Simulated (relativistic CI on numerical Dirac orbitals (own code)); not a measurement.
# The 30-electron sequence from Yb40+ to Ac59+

These numbers are calculated, not measured: Dirac-Coulomb-Breit CI, separate exchange-only KLI orbitals for each configuration, model QED (radiative potential, 1s self-energy scaled to tabulated hydrogen-like ionisation energies), unscaled Slater integrals (own radial code, finite nucleus).

Configuration list (outside the closed core [Ar] 3d10): 4s2, 4s.4p, 4p2, 4s.4d, 4d2, 4s.4f, 4p.4d. Levels of other configurations are missing.

Energies above each ion's lowest level, in eV. Levels are followed by their leading LS label, which can pass from one level to another where the coupling changes.

```
  Ion  4s2 1S_0  4s.4p 3P°_0  4s.4p 3P°_1  4s.4p 3P°_2  4s.4p 1P°_1
Yb40+         0       77.211       83.651        151.5       168.57
Lu41+         0       79.344       85.994       159.48       176.85
Hf42+         0       81.504       88.366       167.85       185.51
Ta43+         0       83.687        90.76       176.62       194.58
 W44+         0       85.893       93.177       185.82       204.07
Re45+         0       88.125        95.62       195.45       214.01
Os46+         0       90.379       98.085       205.54        224.4
Ir47+         0       92.665       100.58       216.11       235.28
Pt48+         0       94.974        103.1       227.19       246.66
Au49+         0       97.312       105.65        238.8       258.58
Hg50+         0       99.675       108.23       250.96       271.04
Tl51+         0       102.07       110.83        263.7       284.09
Pb52+         0       104.49       113.47       277.04       297.74
Bi53+         ?            ?            ?            ?            ?
At55+         0       111.94       121.56       320.98       342.62
Rn56+         0       114.44       124.27       336.99       358.94
Fr57+         0       117.02       127.06        353.8       376.06
Ra58+         0       119.61       129.87       371.39       393.97
Ac59+         0       122.27       132.75       389.85       412.74
```

(1) Fill in the row of Bi53+.

The lowest level keeps the configuration 4s2 and J = 0 throughout.

Between Z = 86 and 89 the energy of 4s.4p 3P°_0 follows a local power law Z^1.9. For orientation: electrostatic splittings inside a shell grow about linearly with the screened charge, excitations that change n as its square, and fine structure as its fourth power; written in Z itself the exponents are larger, since the screened charge grows faster in proportion.

## Answers

(1) 4s2 1S_0 0, 4s.4p 3P°_0 106.94, 4s.4p 3P°_1 116.13, 4s.4p 3P°_2 291.01, 4s.4p 1P°_1 312.03 (eV).

Time and hardware: 19 timed runs behind this needed 0.27 to 0.29 s of wall time each (median 0.27 s), on one thread (processor not recorded).
